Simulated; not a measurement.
Process, species as SMILES: C[SiH](N[SiH3])N[SiH3] + 2 N (NH3) + 2 [SiH4] (SiH4) -> C[SiH3] + 4 N[SiH3]
Geometries: B3LYP-D3(BJ)/def2-TZVP minima from the program, one conformer each, not searched for the lowest.
Geometry of the first species:
SMILES: C[SiH](N[SiH3])N[SiH3]
```xyz
18

Si    -0.3525    -0.4492     0.9978
C     -0.0815     1.1811     1.8642
N      1.0381    -0.7347     0.0102
Si     2.4735     0.2126    -0.1831
N     -1.7423    -0.4658    -0.0314
Si    -1.8046     0.1195    -1.6578
H     -0.5715    -1.5196     2.0040
H     -0.9379     1.4103     2.5016
H      0.8094     1.1626     2.4963
H      0.0252     1.9976     1.1466
H      1.0216    -1.5885    -0.5309
H      3.2133     0.3737     1.0929
H      3.3417    -0.4846    -1.1599
H      2.1708     1.5739    -0.6861
H     -2.5867    -0.8789     0.3366
H     -3.2208     0.3761    -2.0134
H     -1.2510    -0.8402    -2.6471
H     -1.0250     1.3738    -1.7723
```
Charge 0, spin multiplicity 1.

Wanted: bond separation energy (electronic energy difference), in kcal/mol. Correlated levels leave the core frozen unless marked. No spin-orbit coupling. No relativistic terms. CBS(X,Y): correlation extrapolated as X^-3; Hartree-Fock from the larger set. The bracket is a focal-point correction in the basis named.

| level | program | bond separation energy (kcal/mol) | minus last row |
|---|---|---|---|
| B3LYP-D3(BJ)/def2-TZVPD | unnamed code + dftd3 | 15.2 | 0.9 |
| PBE0/STO-3G | unnamed code | 15.2 | 0.9 |
| PBE0/def2-TZVPD | unnamed code | 11.1 | -3.2 |
| HSE06/def2-TZVPD | unnamed code | 11.2 | -3.1 |
| wB97M-V/def2-TZVPD | unnamed code | 14.3 | 0.0 |
| RPA@PBE/cc-pV(T+d)Z | unnamed code | 15.5 | 1.2 |
| RI-MP2/cc-pV(T+d)Z | unnamed code | 15.2 | 0.9 |
| CCSD/cc-pV(T+d)Z | unnamed code | 14.2 | -0.1 |
| CCSD(T)/aug-cc-pV(D+d)Z | unnamed code | 18.4 | 4.1 |
| RI-MP2/CBS(cc-pV(T+d)Z,cc-pV(Q+d)Z)+[CCSD(T)-MP2]/cc-pV(T+d)Z | unnamed code | 14.3 | 0.0 |
